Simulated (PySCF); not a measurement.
B(F)3(NH3) (BF3H3N), SMILES FB(F)F.N (of its parts, which are bonded in the computed structure), neutral, multiplicity 1. Atoms are numbered in the order given.

```xyz
8

B      0.0000     0.0000     0.2141
F      1.1486     0.6631     0.5412
F      0.0000    -1.3263     0.5412
F     -1.1486     0.6631     0.5412
N      0.0000     0.0000    -1.4624
H     -0.8293    -0.4788    -1.8154
H      0.8293    -0.4788    -1.8154
H      0.0000     0.9576    -1.8154
```
Charge 0, spin multiplicity 1.

Coordinates come from a PBE0-D3(BJ)/def2-SVP optimisation. The isomer is the one that the SMILES or the coordinates give; other isomers of the formula were not compared.

Method: PBE/pcSseg-1 (PySCF).

GIAO shieldings, no solvent; atoms alike by connectivity are averaged. δ = σ(ref) − σ: ¹¹B against BF3 (σ = 83.9 ppm); ¹⁹F against CFCl3 (σ = 133.6 ppm); ¹⁵N against NH3 (σ = 267.0 ppm); ¹H against TMS (σ = 31.49 ppm), references at their B3LYP-D3(BJ)/def2-TZVP geometries, non-relativistic.

| nucleus | atoms | count | δ (ppm) |
|---|---|---|---|
| ¹¹B | B1 | 1 | -13.0 |
| ¹⁹F | F2, F3, F4 | 3 | -191.7 |
| ¹⁵N | N5 | 1 | 61.7 |
| ¹H | H6, H7, H8 | 3 | 2.42 |
